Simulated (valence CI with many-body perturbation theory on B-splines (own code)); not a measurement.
## Missing levels of Bh LIX

Method: relativistic CI+MBPT: three valence electrons over a frozen Dirac-Fock core [Kr] 4d10, radial functions for each j: 7 s, 7 p, 7 d, 7 f, 4 g, 2 h, with the one-electron correlation potential Σ1, the two-electron term Σ2, the three-electron term Σ3, Breit, model QED; selected CI, second order for the rest, scaled by the run's own slope (own B-spline code, finite nucleus).

No measured spectrum was set against this ion. As an estimate, large intervals hold to a few tenths of a per cent, small ones and those within an open d or f shell to about a per cent. The list stops below the first excitations out of the core. The start configuration was taken from a lighter ion of the sequence.

```
                     Level  E (cm⁻¹)
           (4f5/2^3) J=9/2         0
           (4f5/2^3) J=3/2     76065
           (4f5/2^3) J=5/2    126020
(4f5/2^2 4f7/2) J=11/2 [a]    262430
 (4f5/2^2 4f7/2) J=9/2 [a]    300720
    (4f5/2^2 4f7/2) J=13/2         ?
 (4f5/2^2 4f7/2) J=5/2 [a]    330860
 (4f5/2^2 4f7/2) J=3/2 [a]         ?
 (4f5/2^2 4f7/2) J=7/2 [a]         ?
    (4f5/2^2 4f7/2) J=15/2    363840
 (4f5/2^2 4f7/2) J=7/2 [b]    370460
 (4f5/2^2 4f7/2) J=5/2 [b]    390800
     (4f5/2^2 4f7/2) J=1/2    391150
 (4f5/2^2 4f7/2) J=3/2 [b]    392060
(4f5/2^2 4f7/2) J=11/2 [b]    394120
 (4f5/2^2 4f7/2) J=9/2 [b]    424790
 (4f5/2^2 4f7/2) J=7/2 [c]    541930
(4f5/2 4f7/2^2) J=13/2 [a]         ?
 (4f5/2 4f7/2^2) J=9/2 [a]         ?
    (4f5/2 4f7/2^2) J=15/2         ?
```

Levels are named by their leading jj configuration (3d3/2^4 stands for four electrons in 3d with j = 3/2), which in mixed levels can hold well under half, so a name can repeat and another be missing. Letters in brackets count levels of one name in rising energy.

The levels stand in rising order. What does the calculation give for the missing energies?

(4f5/2^2 4f7/2) J=13/2 329400; (4f5/2^2 4f7/2) J=3/2 [a] 333820; (4f5/2^2 4f7/2) J=7/2 [a] 334310; (4f5/2 4f7/2^2) J=13/2 [a] 554150; (4f5/2 4f7/2^2) J=9/2 [a] 594560; (4f5/2 4f7/2^2) J=15/2 604540.

The run behind this took 55 s (wall time) on one thread of Intel Xeon at 2.3 GHz. The host was shared with other jobs, which can slow a run.
